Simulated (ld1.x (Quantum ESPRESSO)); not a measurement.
Rn: one change to a TM potential, before and after

```json
{
  "Element": "Rn",
  "Generator": "ld1.x (Quantum ESPRESSO) 7.5",
  "Type": "norm-conserving Troullier–Martins (Kleinman–Bylander form)",
  "Functional": "LDA (PZ)",
  "Relativity": "scalar-relativistic",
  "Frozen core": "[Xe] 4f14 5d10",
  "Valence charge": "8",
  "Reference configuration": "6s2 6p4 (charge +2)",
  "Partial waves": "6s (bound): rc 1.70 bohr; 6p (bound): rc 1.65 bohr",
  "Local potential": "all-electron potential smoothed inside 1.65 bohr (lloc = -1)",
  "Core correction": "a·sin(br)/r model core, default radius (core density twice the valence density)"
}
```

Change: wave 6p (bound): rc 1.65 bohr becomes 6p (bound): rc 1.30 bohr.

Cutoffs: the cutoffs (Ry, on a coarse ladder) from which the occupation-weighted sum of valence levels, in a spherical-Bessel basis at the reference potential, stays within 10 and 1 mRy of its value at 400 Ry; they do not see the model core or the augmentation charge, which bear on the density cutoff. Errors are all-electron minus pseudo energies relative to the spin-unpolarised reference configuration.

Problem. Predict the effect on cutoff, ghosts and configuration errors.

Solution. Both files keep a bound ghost (d, p, s); the number of tests that count goes from 8 to 4; of the 4 tests that both files solve, the error grows in 4 and shrinks in 0 by more than 15 % and 0.3 meV (median size 36.6 → 67.8 meV). That the errors move this way runs against the usual rule that smaller radii transfer better.

```tsv
quantity	base	changed
cutoff, loose	45 Ry	300 Ry
cutoff, tight	110 Ry	over 300 Ry
loose cutoff by channel (10 mRy a level)	s 30 Ry, p 35 Ry	s 30 Ry, p 230 Ry
bound ghosts	s, d, p	p, s, d
tests counted (converged, no solver errors)	8 of 8	4 of 8
error for 6s2 6p3, meV [ΔE 29.99 eV]	+27	+32
error for 6s2 6p2, meV [ΔE 69.94 eV]	+141	+170
error for 6s2 6p4 (spin-polarised), meV [ΔE -0.57 eV]	+4.8	+78
error for 6s2 6p5 (spin-polarised), meV [ΔE -20.74 eV]	+46	+58
s: phases at 1.85 bohr within 0.05 rad from the reference energy up to (Ry; the scan ends near 5)	4.4	4.4
p: phases at 1.85 bohr within 0.05 rad from the reference energy up to (Ry; the scan ends near 5)	-1.6	-1.6
```

Changed file: Tests not counted: 6s2 6p6 (solver errors, printed error -311 eV); 6s2 6p5 (solver errors, printed error -242 eV); 6s1 6p6 (solver errors, printed error -246 eV); 6s2 6p5.5 (solver errors, printed error -277 eV). A true bound ghost makes a file unfit for plane-wave use even where its test errors are small: the radial tests pick states by their node count and pass the ghost by. Where a test does run into it, the solver fails or the error is huge.

Of two timed runs behind this, the shorter needed 1.9 s of wall time and the longer 2.2 s, on one thread (processor not recorded).
